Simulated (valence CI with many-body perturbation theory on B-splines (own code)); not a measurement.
## Th VII: electric-dipole lines

Method: valence CI with perturbative core correlation (CI+MBPT): six valence electrons over a frozen Dirac-Fock core [Xe] 4f14 5d10, radial functions for each j: 9 s, 9 p, 8 d, 6 f, 3 g, 1 h, with the one-electron correlation potential Σ1 (screened to all orders), the two-electron term Σ2, the three-electron term Σ3, Breit, model QED; selected single and double excitations, second order for the rest, scaled by the run's own slope (own B-spline code, finite nucleus).

With an open or low-lying f shell, different configurations can be misplaced against each other by up to about 5,000 cm⁻¹. No measured levels were compared; by estimate levels hold to about 250 cm⁻¹ or 0.2 % of their energy and the worst to 1 %, as in measured heavy ions of charge 2 to 7; those with d or f electrons hold less well. Among the levels kept, up to 690 cm⁻¹ of a level comes from second order outside the variational space, and about a tenth of that is noise between levels of different J, which matters for small intervals.

Lines 1 to 50 of 66 in falling wavelength, among levels below 208370 cm⁻¹, chosen from the strongest by gf and those to the six lowest levels. Wavelengths and rates use the calculated energies, so an error of 300 cm⁻¹ moves a line at 2409 nm by 7.2 % and its rate by three times that or more. Electric multipoles are in the length gauge, E1 and E2 with the static RPA response of the core. Weak lines are less certain than strong ones. Lines between different terms over intervals too small for the method are left out, as are lines whose strength nearly cancels. The highest levels of a list are the least certain.

Levels are named by their leading jj configuration (3d3/2^4 stands for four electrons in 3d with j = 3/2), which in mixed levels can hold well under half, so a name can repeat and another be missing. Letters in brackets count levels of one name in rising energy.

| λ vac (nm) | Upper | Lower | A (s⁻¹) | S (a.u.) with core polarisation | S without |
| --- | --- | --- | --- | --- | --- |
| 2409 | (6s^2 6p1/2^2 6p3/2 6d5/2) J=4 | (5f5/2 6s^2 6p1/2 6p3/2^2) J=3 [b] | 4.85e-01 | 3.01e-05 | 7.24e-05 |
| 1887 | (6s^2 6p1/2^2 6p3/2 6d3/2) J=1 | (5f5/2 6s^2 6p1/2 6p3/2^2) J=2 [a] | 1.58e+02 | 1.57e-03 | 2.10e-03 |
| 1579 | (5f5/2 6s^2 6p1/2 6p3/2^2) J=1 [b] | (6s^2 6p1/2^2 6p3/2 6d5/2) J=2 | 1.58e+02 | 9.20e-04 | 1.18e-03 |
| 1537 | (6s^2 6p1/2^2 6p3/2 6d3/2) J=3 | (5f5/2 6s^2 6p1/2 6p3/2^2) J=2 [a] | 1.30e+01 | 1.64e-04 | 2.46e-04 |
| 1505 | (5f7/2 6s^2 6p1/2 6p3/2^2) J=2 | (6s^2 6p1/2^2 6p3/2 6d5/2) J=2 | 3.09e+02 | 2.60e-03 | 3.33e-03 |
| 1462 | (6s^2 6p1/2^2 6p3/2 6d3/2) J=3 | (5f5/2 6s^2 6p1/2 6p3/2^2) J=3 [a] | 8.14e+00 | 8.79e-05 | 1.13e-04 |
| 1445 | (6s^2 6p1/2^2 6p3/2 6d5/2) J=4 | (5f7/2 6s^2 6p1/2 6p3/2^2) J=5 [a] | 6.78e+01 | 9.10e-04 | 1.08e-03 |
| 1427 | (5f7/2 6s^2 6p1/2 6p3/2^2) J=3 | (6s^2 6p1/2^2 6p3/2 6d5/2) J=4 | 1.39e+02 | 1.39e-03 | 1.86e-03 |
| 1342 | (5f5/2 6s^2 6p1/2 6p3/2^2) J=2 [b] | (6s^2 6p1/2^2 6p3/2 6d3/2) J=3 | 9.64e+01 | 5.76e-04 | 7.72e-04 |
| 1331 | (5f5/2 6s^2 6p1/2 6p3/2^2) J=3 [b] | (6s^2 6p1/2^2 6p3/2 6d3/2) J=2 | 5.23e+01 | 4.26e-04 | 6.87e-04 |
| 1273 | (6s^2 6p1/2^2 6p3/2 6d5/2) J=4 | (5f7/2 6s^2 6p1/2 6p3/2^2) J=4 | 1.34e+03 | 1.23e-02 | 1.58e-02 |
| 1247 | (6s^2 6p1/2^2 6p3/2 6d5/2) J=2 | (5f5/2 6s^2 6p1/2 6p3/2^2) J=1 [a] | 2.04e+00 | 9.78e-06 | 8.73e-06 |
| 1155 | (5f5/2 6s^2 6p1/2 6p3/2^2) J=2 [b] | (6s^2 6p1/2^2 6p3/2 6d3/2) J=1 | 6.08e+01 | 2.31e-04 | 3.98e-04 |
| 1104 | (5f5/2 6s^2 6p1/2 6p3/2^2) J=4 [b] | (6s^2 6p1/2^2 6p3/2 6d3/2) J=3 | 1.67e+01 | 9.96e-05 | 1.17e-04 |
| 1024 | (5f7/2 6s^2 6p1/2 6p3/2^2) J=3 | (6s^2 6p1/2^2 6p3/2 6d5/2) J=2 | 1.49e+02 | 5.54e-04 | 8.50e-04 |
| 944.0 | (5f5/2 6s^2 6p1/2 6p3/2^2) J=1 [b] | (6s^2 6p1/2^2 6p3/2 6d3/2) J=0 | 1.37e+02 | 1.71e-04 | 2.39e-04 |
| 937.7 | (6s^2 6p1/2^2 6p3/2 6d5/2) J=4 | (5f5/2 6s^2 6p1/2 6p3/2^2) J=4 [a] | 4.96e+02 | 1.82e-03 | 2.34e-03 |
| 873.3 | (5f7/2 6s^2 6p1/2 6p3/2^2) J=2 | (6s^2 6p1/2^2 6p3/2 6d3/2) J=3 | 7.99e+02 | 1.31e-03 | 1.74e-03 |
| 865.8 | (5f5/2 6s^2 6p1/2 6p3/2^2) J=2 [b] | (6s^2 6p1/2^2 6p3/2 6d3/2) J=2 | 3.84e+02 | 6.15e-04 | 6.65e-04 |
| 858.8 | (6s^2 6p1/2^2 6p3/2 6d5/2) J=2 | (5f5/2 6s^2 6p1/2 6p3/2^2) J=3 [a] | 1.09e+03 | 1.71e-03 | 2.19e-03 |
| 810.0 | (5f5/2 6s^2 6p1/2 6p3/2^2) J=1 [b] | (6s^2 6p1/2^2 6p3/2 6d3/2) J=1 | 2.14e+02 | 1.69e-04 | 1.96e-04 |
| 790.1 | (5f7/2 6s^2 6p1/2 6p3/2^2) J=2 | (6s^2 6p1/2^2 6p3/2 6d3/2) J=1 | 5.37e+02 | 6.53e-04 | 8.94e-04 |
| 694.3 | (6s^2 6p1/2^2 6p3/2 6d5/2) J=4 | (5f5/2 6s^2 6p1/2 6p3/2^2) J=3 [a] | 1.06e+02 | 1.58e-04 | 1.78e-04 |
| 686.2 | (5f7/2 6s^2 6p1/2 6p3/2^2) J=3 | (6s^2 6p1/2^2 6p3/2 6d3/2) J=3 | 3.23e+03 | 3.61e-03 | 5.20e-03 |
| 656.1 | (5f5/2 6s^2 6p1/2 6p3/2^2) J=1 [b] | (6s^2 6p1/2^2 6p3/2 6d3/2) J=2 | 5.00e+02 | 2.09e-04 | 3.19e-04 |
| 643.0 | (5f7/2 6s^2 6p1/2 6p3/2^2) J=2 | (6s^2 6p1/2^2 6p3/2 6d3/2) J=2 | 4.55e+02 | 2.98e-04 | 4.51e-04 |
| 535.5 | (5f7/2 6s^2 6p1/2 6p3/2^2) J=3 | (6s^2 6p1/2^2 6p3/2 6d3/2) J=2 | 1.96e+01 | 1.04e-05 | 2.77e-05 |
| 276.6 | (6s^2 6p1/2^2 6p3/2 6d3/2) J=1 | (6s^2 6p3/2^4) J=0 | 5.81e+03 | 1.82e-04 | 3.01e-04 |
| 233.0 | (6s^2 6p1/2^2 6p3/2 6d3/2) J=2 | (5f7/2 6s^2 6p1/2^2 6p3/2) J=2 | 1.09e+06 | 3.40e-02 | 4.15e-02 |
| 218.3 | (6s^2 6p1/2^2 6p3/2 6d3/2) J=1 | (5f7/2 6s^2 6p1/2^2 6p3/2) J=2 | 2.58e+02 | 3.97e-06 | 3.81e-05 |
| 212.6 | (6s^2 6p1/2^2 6p3/2 6d3/2) J=3 | (5f7/2 6s^2 6p1/2^2 6p3/2) J=2 | 5.82e+03 | 1.93e-04 | 4.42e-04 |
| 192.9 | (6s^2 6p1/2^2 6p3/2 6d5/2) J=2 | (5f7/2 6s^2 6p1/2^2 6p3/2) J=2 | 1.16e+07 | 2.06e-01 | 2.45e-01 |
| 190.3 | (6s^2 6p1/2^2 6p3/2 6d3/2) J=3 | (5f7/2 6s^2 6p1/2^2 6p3/2) J=4 | 4.89e+06 | 1.16e-01 | 1.41e-01 |
| 179.4 | (6s^2 6p1/2^2 6p3/2 6d3/2) J=2 | (5f7/2 6s^2 6p1/2^2 6p3/2) J=3 | 4.54e+05 | 6.47e-03 | 7.85e-03 |
| 170.4 | (6s^2 6p1/2^2 6p3/2 6d3/2) J=2 | (5f5/2 6s^2 6p1/2^2 6p3/2) J=1 | 3.55e+06 | 4.33e-02 | 5.20e-02 |
| 167.1 | (6s^2 6p1/2^2 6p3/2 6d3/2) J=3 | (5f7/2 6s^2 6p1/2^2 6p3/2) J=3 | 8.61e+06 | 1.39e-01 | 1.63e-01 |
| 166.4 | (6s^2 6p1/2^2 6p3/2 6d5/2) J=4 | (5f7/2 6s^2 6p1/2^2 6p3/2) J=4 | 2.54e+06 | 5.20e-02 | 5.90e-02 |
| 165.2 | (6s^2 6p1/2^2 6p3/2 6d3/2) J=2 | (5f5/2 6s^2 6p1/2^2 6p3/2) J=2 | 4.25e+07 | 4.73e-01 | 5.58e-01 |
| 162.4 | (6s^2 6p1/2^2 6p3/2 6d3/2) J=1 | (5f5/2 6s^2 6p1/2^2 6p3/2) J=1 | 6.31e+07 | 4.00e-01 | 4.70e-01 |
| 157.9 | (6s^2 6p1/2^2 6p3/2 6d3/2) J=0 | (5f5/2 6s^2 6p1/2^2 6p3/2) J=1 | 2.41e+08 | 4.69e-01 | 5.47e-01 |
| 157.7 | (6s^2 6p1/2^2 6p3/2 6d3/2) J=1 | (5f5/2 6s^2 6p1/2^2 6p3/2) J=2 | 1.58e+08 | 9.16e-01 | 1.08e+00 |
| 154.7 | (6s^2 6p1/2^2 6p3/2 6d3/2) J=3 | (5f5/2 6s^2 6p1/2^2 6p3/2) J=2 | 5.38e+06 | 6.88e-02 | 8.28e-02 |
| 154.7 | (6s^2 6p1/2^2 6p3/2 6d5/2) J=2 | (5f7/2 6s^2 6p1/2^2 6p3/2) J=3 | 1.62e+08 | 1.48e+00 | 1.72e+00 |
| 150.1 | (6s^2 6p1/2^2 6p3/2 6d3/2) J=3 | (5f5/2 6s^2 6p1/2^2 6p3/2) J=4 | 2.15e+08 | 2.52e+00 | 2.92e+00 |
| 149.6 | (6s^2 6p1/2^2 6p3/2 6d3/2) J=2 | (5f5/2 6s^2 6p1/2^2 6p3/2) J=3 | 2.11e+08 | 1.74e+00 | 2.03e+00 |
| 148.4 | (6s^2 6p1/2^2 6p3/2 6d5/2) J=4 | (5f7/2 6s^2 6p1/2^2 6p3/2) J=3 | 1.61e+06 | 2.34e-02 | 2.82e-02 |
| 147.9 | (6s^2 6p1/2^2 6p3/2 6d5/2) J=2 | (5f5/2 6s^2 6p1/2^2 6p3/2) J=1 | 1.84e+06 | 1.47e-02 | 1.76e-02 |
| 147.5 | (6s^2 6p1/2^2 6p3/2 6d5/2) J=4 | (5f7/2 6s^2 6p1/2^2 6p3/2) J=5 | 2.80e+08 | 4.00e+00 | 4.58e+00 |
| 144.0 | (6s^2 6p1/2^2 6p3/2 6d5/2) J=2 | (5f5/2 6s^2 6p1/2^2 6p3/2) J=2 | 1.16e+07 | 8.56e-02 | 1.03e-01 |
| 140.9 | (6s^2 6p1/2^2 6p3/2 6d3/2) J=3 | (5f5/2 6s^2 6p1/2^2 6p3/2) J=3 | 4.49e+07 | 4.34e-01 | 4.98e-01 |

Cost: the run behind this took 35 min (wall time) on one thread of Intel Xeon at 2.3 GHz. The host was shared with other jobs, which can slow a run.
